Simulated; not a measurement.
Start from `C[SiH2][SiH2]N` and change one atom or group to get `CS[SiH2][SiH2]N`.

PBE0-D4/def2-TZVP geometries, multiplicity 1. Each molecule was computed in one conformer, which needn't be the lowest.

| property | `C[SiH2][SiH2]N` |
| --- | --- |
| size of the dipole moment (ωB97M-V/def2-TZVPP) / D | 0.82 |
| LUMO energy (PBE0/def2-TZVPP) / eV | -0.15 |
| HOMO–LUMO gap (B3LYP/def2-TZVPP) / eV | 6.61 |
| size of the dipole moment (PBE/def2-TZVPP) / D | 0.78 |
| HOMO–LUMO gap (PBE0/def2-TZVPP) / eV | 7.03 |
| size of the dipole moment (B3LYP/def2-TZVPP) / D | 0.80 |

(1) What does the change do to each property? (An estimate is asked.)

Results:

(1) Computed: 
| property | `CS[SiH2][SiH2]N` | shift |
| --- | --- | --- |
| size of the dipole moment (ωB97M-V/def2-TZVPP) / D | 1.76 | 0.94 |
| LUMO energy (PBE0/def2-TZVPP) / eV | -0.43 | -0.28 |
| HOMO–LUMO gap (B3LYP/def2-TZVPP) / eV | 5.96 | -0.65 |
| size of the dipole moment (PBE/def2-TZVPP) / D | 1.76 | 0.98 |
| HOMO–LUMO gap (PBE0/def2-TZVPP) / eV | 6.36 | -0.67 |
| size of the dipole moment (B3LYP/def2-TZVPP) / D | 1.75 | 0.95 |

With PBE0 the HOMO rises by 0.39 eV and the LUMO falls by 0.28 eV, so the gap narrows by about 0.67 eV. PBE moves the HOMO by 0.20 eV and ωB97M-V by 0.50 eV. Dipoles are sizes alone; their direction can turn.

Positive LUMOs are unbound, so they and the gaps depend on the basis.

B3LYP here is the variant with VWN-RPA as its local correlation; programs differ in this.

Wall times of runs on species here (13 to 14 atoms): PBE0-D4/def2-TZVPP single point (2 runs), 2 to 2.8 s each on 2 to 4 threads, plus one NVIDIA H100 GPU for one of the runs; PBE0-D4/def2-TZVP vibrational analysis, 2.1 min on 4 threads. They ran on AMD EPYC 7R13 or Arm Neoverse V2. The hosts and some GPUs were shared with other jobs. The program was a development build.
